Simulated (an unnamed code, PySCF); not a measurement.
Species: CsI, net charge 0, singlet state. SMILES: [Cs][I]
Geometry from a B3LYP-D3(BJ)/def2-TZVP (unnamed code) optimisation:
```xyz
2

Cs     0.0000     0.0000    -1.6572
I      0.0000     0.0000     1.7197
```
Charge 0, spin multiplicity 1.

Wanted: atomisation energy, in kcal/mol. Conventions: UHF or UKS for open shells; atomisation electronic, to ground-state atoms; def2 sets with scalar-relativistic core potentials past Kr; spin-orbit terms left out. First-principles rows: single points at B3LYP-D3(BJ) geometries (unnamed code).

```json
[
 {"species": "[I][Cs]", "coefficient": "-1", "E at BP86/def2-SVP (PySCF), Eh": "-318.11914", "E at wB97M-V/def2-TZVPD (unnamed code), Eh": "-317.86577"},
 {"species": "Cs atom", "coefficient": "+1", "E at BP86/def2-SVP (PySCF), Eh": "-20.18838", "E at wB97M-V/def2-TZVPD (unnamed code), Eh": "-20.06632"},
 {"species": "I atom", "coefficient": "+1", "E at BP86/def2-SVP (PySCF), Eh": "-297.80355", "E at wB97M-V/def2-TZVPD (unnamed code), Eh": "-297.66509"}
]
```

 1 Eh = 627.5095 kcal/mol.

### Question
Work the quantity out at each level.

### Answer

- BP86/def2-SVP: the sum of coefficient times E is 0.12721 Eh, or 79.83 kcal/mol. Result: 79.8 kcal/mol.
- wB97M-V/def2-TZVPD: the sum of coefficient times E is 0.13436 Eh, or 84.31 kcal/mol. Result: 84.3 kcal/mol.
